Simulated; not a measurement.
Which is lower?

The two ends of one reaction step of CH8OSi2, singlet (PBE0-D4/def2-TZVP).

A:

Si1  (-0.259, 0.171, -0.751)
O2  (0.243, 1.569, 1.321)
C3  (1.281, 0.100, -1.489)
H4  (1.126, 1.558, 0.927)
H5  (-1.218, 1.229, -1.158)
Si6  (-1.052, -1.527, 0.622)
H7  (-0.062, 2.480, 1.257)
H8  (1.622, 0.836, -2.209)
H9  (1.979, -0.702, -1.276)
H10  (-1.853, -0.969, 1.742)
H11  (0.107, -2.282, 1.165)
H12  (-1.914, -2.463, -0.150)
(Å)

B:

```xyz
12
angstrom
Si -0.2442 0.6073 0.0013
O 0.0271 1.3996 1.4309
C 1.3136 0.4454 -1.0186
H 1.7130 1.4278 -1.2860
H -1.2508 1.3546 -0.8145
Si -1.1078 -1.4876 0.5919
H 0.2495 2.3306 1.3879
H 1.1048 -0.0929 -1.9476
H 2.0867 -0.1012 -0.4737
H -2.3630 -1.3573 1.3795
H -0.1200 -2.2619 1.3931
H -1.4089 -2.2644 -0.6440
```

Basis: def2-TZVPP; cores frozen in the correlated methods. B3LYP uses VWN-RPA correlation.

Question: Which structure is lower at CCSD(T), and by how much? (Judge from chemistry; the value comes from the calculation.)

Answer: Computed: B, by 2.914 eV (electronic energy, against the other). By their contacts, A is a complex of CH₆Si₂ ([CH2][SiH][SiH3]) + H₂O and B is CH₈OSi₂ ([CH3][SiH]([OH])[SiH3]).

All methods give the same order:

| method | E(B) − E(A) (eV) |
| --- | --- |
| SPW92 | -2.800 |
| PBE-D4 | -2.691 |
| BLYP-D4 | -2.656 |
| r2SCAN-D4 | -2.927 |
| B97M-V | -2.933 |
| PBE0-D4 | -2.913 |
| B3LYP-D4 | -2.852 |
| r2SCAN0-D4 | -3.052 |
| BHLYP-D4 | -3.089 |
| CAM-B3LYP-D4 | -3.010 |
| wB97X-V | -3.061 |
| wB97M-V | -2.929 |
| B2PLYP | -2.920 |
| PBE-QIDH | -3.057 |
| RPA on PBE | -2.865 |
| HF | -3.299 |
| MP2 | -2.963 |
| CCSD | -3.008 |
| CCSD(T) | -2.914 |

The T1 diagnostic stays at or below 0.014.

Labels in which every atom is bracketed show which atoms are joined, not bond orders.

For scale, one of the runs: CCSD(T)/def2-TZVPP, 258 basis functions, launched by `dft run in.yaml --threads 4 --pin off --events-out ev --progress --plain --max-ram 9574MiB`. The run took 110 s on 4 CPU threads of an Arm Neoverse V2 (shared host), with 5.6 GiB of host memory at its peak.
